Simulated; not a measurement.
Stepwise reaction of `C[O][Ga]([OH])[OH]` with hydrogen, as a gas-phase model of exchange steps in deposition or etching. ΔE in kJ/mol.

Program: an electronic-structure code. Geometries: PBE0-D4/def2-TZVP. ΔE: electronic, gas phase. CCSD(T)/CBS is the MP2 limit (def2-TZVPP, def2-QZVPP) plus CCSD(T) − MP2 in def2-TZVPP, frozen cores. This one scheme is used for every species. Functionals use def2-TZVPP. B3LYP here is the variant with VWN-RPA as its local correlation; programs differ in this. For Ga outer-core shells are correlated without core-valence functions, which leaves a few kJ/mol of doubt a bond. Scalar relativity is left out up to krypton. Each species was taken in one conformer, which may not be the lowest.

```csv
step,reaction,PBE-D4,B3LYP-D4,ωB97M-V,CCSD(T)/CBS
2,`C[O][GaH][OH]` + H₂ → `C[O][GaH2]` + H₂O,41.1,43.3,41.3,44.6
```

**Question.** Give the row of step 1, `C[O][Ga]([OH])[OH]` + H₂ → `C[O][GaH][OH]` + H₂O. (Best estimate.)

**Answer.** The calculation gave: 
| step | reaction | PBE-D4 | B3LYP-D4 | ωB97M-V | CCSD(T)/CBS |
| --- | --- | --- | --- | --- | --- |
| 1 | `C[O][Ga]([OH])[OH]` + H₂ → `C[O][GaH][OH]` + H₂O | 24.8 | 27.6 | 25.6 | 29.0 |

**Question.** By hand: ΔE of the 2 steps together at CCSD(T)/CBS.

**Answer.** (29.0) + (44.6) = 73.6 kJ/mol, or 36.8 kJ/mol a step.

In ΔE each step is higher than the one before. All are uphill at CCSD(T)/CBS. PBE-D4 differs from CCSD(T)/CBS by -4.2 to -3.5 kJ/mol a step. Isolated molecules leave out the surface, adducts and barriers. Largest T1 diagnostic: 0.015.

Wall times of runs on species here (2 to 9 atoms): CCSD(T)/def2-QZVPP single point (3 runs), 0.15 to 30 s each on 2 threads, plus one NVIDIA H100 GPU for one of the runs; PBE0-D4/def2-TZVP vibrational analysis (4 runs), 0.15 s to 2.7 min each on 2 threads, plus one NVIDIA H100 GPU for one of the runs. The processor was AMD EPYC 7R13 (where recorded). Some hosts and some GPUs were shared, so the times are rough. The program was a development build.
